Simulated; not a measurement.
`CO[Si](N)([SiH3])Cl` + `C[SiH](N)[AlH2]` → `C[SiH]([AlH2])N[SiH3]` + `CO[SiH](N)Cl`  (cleavage of the Si–Si bond)

Calculated with an electronic-structure code (gas phase, PBE0-D4/def2-TZVP geometries, no zero-point term in ΔE). CCSD(T)/CBS adds triple-zeta CCSD(T) − MP2 to the extrapolated MP2 energy (def2 sets, frozen cores). One conformer a species, not always the lowest. Close contacts that the SMILES don't draw, and that count in the energies: H···Al 2.00 Å in `C[SiH]([AlH2])N[SiH3]`.

| species | CCSD(T)/CBS(def2) energy (Eh) |
| --- | --- |
| `CO[Si](N)([SiH3])Cl` | -1210.80276 |
| `C[SiH](N)[AlH2]` | -628.67670 |
| `C[SiH]([AlH2])N[SiH3]` | -918.98513 |
| `CO[SiH](N)Cl` | -920.52349 |

Problem. Work out ΔE.

Solution. ΔE = (-918.98513) + (-920.52349) − (-1210.80276) − (-628.67670) = -0.02916 Eh = -76.6 kJ/mol.

Largest T1 diagnostic among the species: 0.011.

The D4 term adds −3.1 kJ/mol with B3LYP and −1.3 kJ/mol with PBE0; it sums over pairs of atoms, weighted by their polarisabilities, and B3LYP, whose exchange is more repulsive, gets the larger term. From PBE to PBE0 (25 % exact exchange), in def2-TZVPP and without D4, ΔE moves by −7.1 kJ/mol.

B3LYP here is the variant with VWN-RPA as its local correlation; programs differ in this.

Wall-clock times of runs on species here (11 to 15 atoms): PBE0-D4/def2-TZVPP single point (4 runs), 1.8 to 3.2 s each on 2 to 4 threads, plus one NVIDIA H100 GPU for 2 of the runs; PBE0-D4/def2-TZVP vibrational analysis, 2.7 min on 4 threads. They ran on AMD EPYC 7R13 or Arm Neoverse V1. The hosts and some GPUs were shared with other jobs. The program was a development build.
